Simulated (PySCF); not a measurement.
Isomers of C2H5NSi. Gas-phase values, no solvent. One relaxed conformer stands for each flexible species; it need not be the lowest. Strings in code marks are SMILES.

The numbers are results of PBE-D3(BJ)/def2-TZVP // B3LYP-D3(BJ)/def2-TZVP in PySCF, not measurements. Excitations are Tamm–Dancoff values on a coarser integration grid. The basis has no diffuse functions, so Rydberg states are missing or too high.

```tsv
species	HOMO (eV)	S1 excitation (TDA) (eV)	T1 excitation (TDA) (eV)	S1 oscillator strength
`C#CN[SiH3]`	-5.34	4.61	[?]	[?]
`C(N=C)=[SiH2]` (C–N–C–Si torsion 180°)	[?]	[?]	2.03	0.000
`C[SiH]=C=N`	-4.77	2.91	1.79	0.004
`C=CN=[SiH2]` (C–C–N–Si torsion 55°)	-5.12	2.71	2.07	0.040
`C1=[SiH]CN1`	[?]	4.16	1.91	0.217
`CN=C=[SiH2]`	-4.63	3.06	2.72	[?]
```

Some entries are withheld; supply them.


- `C#CN[SiH3]`, T1 excitation (TDA) (eV): 4.43
- `C#CN[SiH3]`, S1 oscillator strength: 0.000
- `C(N=C)=[SiH2]` (C–N–C–Si torsion 180°), HOMO (eV): -5.40
- `C(N=C)=[SiH2]` (C–N–C–Si torsion 180°), S1 excitation (TDA) (eV): 3.22
- `C1=[SiH]CN1`, HOMO (eV): -4.60
- `CN=C=[SiH2]`, S1 oscillator strength: 0.001
